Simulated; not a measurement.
Species: Si IV. Configuration: [Ne] 3s1. Method: scalar-relativistic Kohn-Sham, PBE, spin-polarised, spherical densities, finite nucleus; open shells are filled with parallel spins first; Fermi nuclear charge, rms radius 3.1224 fm; computed with a radial shooting solver on a logarithmic mesh with Libxc functionals.

Unscreened Slater integrals over Kohn-Sham orbitals (hartree). They are taken over the spin-up orbitals.

integral      value
F0(3s,3s)   0.48924
F0(3s,2p)   0.64506
G1(3s,2p)  0.051761
F0(3s,2s)   0.64058
G0(3s,2s)  0.041029
F0(3s,1s)   0.70907
G0(3s,1s)  0.020198
F0(2p,2p)    1.7209
F2(2p,2p)   0.78950
F0(2p,2s)    1.6488
G1(2p,2s)   0.98414
F0(2p,1s)    2.4272
G1(2p,1s)   0.32844
F0(2s,2s)    1.6022
F0(2s,1s)    2.2671
G0(2s,1s)   0.18209
F0(1s,1s)    8.4604

The calculation behind this took 0.15 s on one thread (processor not recorded).
